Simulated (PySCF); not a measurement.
Vertical ionisation energy: calculation against experiment

Level of theory: ωB97X-D3(BJ)/ma-def2-TZVP single points in PySCF, grid level 2; every species was optimised with PBE0-D3(BJ)/def2-SVP.

| molecule | computed / eV | measured / eV | difference |
| --- | --- | --- | --- |
| 4-fluoroaniline, `Nc1ccc(F)cc1` (C6H6FN) | 7.92 | 8.18 | -0.26 |
| `CN(C)[SiH3]` (C2H9NSi) | 8.54 | 8.50 | 0.04 |
| 3-fluorophenol, `Oc1cccc(F)c1` (C6H5FO) | 8.78 | 9.02 | -0.24 |
| oxazole, `c1cocn1` (C3H3NO) | 9.69 | 10.15 | -0.46 |
| silane, `[SiH4]` (SiH4) | 12.82 | 12.30 | 0.52 |

Measured values: NIST Chemistry WebBook, evaluated or the median of agreeing entries (photoelectron band maxima). Mean signed difference -0.08 eV, mean absolute 0.30 eV, over these rows.

oxazole, silane: the gap is larger than usual, and may come from another state, site, conformer or species, from an onset or band maximum that doesn't mark the energy named, from the functional or basis, or from an outlying measurement.

Problem. What do calculation and experiment give for tetrachlorosilane, `Cl[Si](Cl)(Cl)Cl` (Cl4Si)?

Solution. Computed 12.17 eV, measured 12.06 eV.

Time and hardware: 6 timed runs behind this (inputs of 5 to 14 atoms) took 53 s to 37 min of wall time each (median 8.1 min), on one thread of various AMD EPYC and Arm Neoverse processors. The hosts were shared with other jobs.
